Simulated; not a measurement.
Input:
A basis named .json is the Basis Set Exchange file of that set.

Input:
```yaml
crystal:
  periodic: [false, false, false]
  atoms:
    - {symbol: Hg, position_ang: [-0.00000000, -0.00000000, -0.73352435]}
    - {symbol: Br, position_ang: [0.00000000, 0.00000000, 1.67662709]}
basis:
  gaussian:
    orbitals: def2-TZVPPD.json
    fitting: {mean_field: def2-universal-jkfit, correlation: def2-TZVPPD-RIFIT.json}
total_charge: 1
magnetization: {spin_polarized: false}
correlation: {method: mp2, electrons: outside_noble_gas}
```

Question: Which total energy does the run end on?

Answer: -2725.21353 Eh (RI-MP2/def2-TZVPPD). The basis has 119 functions.
